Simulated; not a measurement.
Problem. Numerical settings for the curium ion Cm2+, [Rn] 5f8. All-electron calculation, Dirac Kohn-Sham, PBE, spin-unpolarised, spherical densities, point nucleus; open shells fill j = l - 1/2 first. Program: a radial shooting solver on a logarithmic mesh with Libxc functionals. The defaults (mesh step 0.008 in ln r, mesh end at 40 bohr or more with all orbitals vanishing there, Anderson mixing 0.5 over 9 steps, residual threshold near 1e-9 with the energy settled to 1e-9 hartree or 1e-11 of itself, here a cap of 51 iterations) give E = -31365.940 hartree and 5f7/2 at -15.838 eV in 15 iterations. Run on one thread of a shared host, so times are rough (Arm Neoverse V1): 0.24 s of CPU time, 0.24 s wall, 15 iterations on 2587 mesh points. One setting is changed at a time: mesh step in ln r 0.2; mesh step in ln r 0.003; mesh step in ln r 0.03; mesh end (bohr) 400; mesh end (bohr) 5; residual threshold 0.001; residual threshold 1e-16; mixing 1; linear mixing, mixing 0.8; linear mixing, mixing 0.2; mixing history 3; iteration cap 8. Which runs fail to converge, and which converge to a wrong energy?

Solution. Not converged within the cap: mesh step in ln r 0.2; residual threshold 1e-16; linear mixing, mixing 0.8; linear mixing, mixing 0.2; iteration cap 8. Settings that end as converged yet miss the energy by more than 1 mhartree: mesh end (bohr) 5 (+0.0109 hartree).
